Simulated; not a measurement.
**Question.** Name a neutral molecule of C, O, Ti and H with size of the dipole moment (PBE/def2-TZVPP) between 0.00 and 0.30 D and HOMO–LUMO gap (B3LYP/def2-TZVPP) between 6.40 and 6.70 eV (PBE0-D4/def2-TZVP geometry).

**Answer.** `C[O][Ti]([O]C)([O]C)[O]C` (0.00 D, 6.42 eV). Other molecules can fit too; these were computed, each in one conformer that needn't be the lowest.

B3LYP here is the variant with VWN-RPA as its local correlation; programs differ in this.

Wall time of a run on this molecule: PBE0-D4/def2-TZVP relaxation, 30 s. It ran on one NVIDIA H100 GPU, with 4 threads of AMD EPYC 7R13. Shared host and GPU; development build.
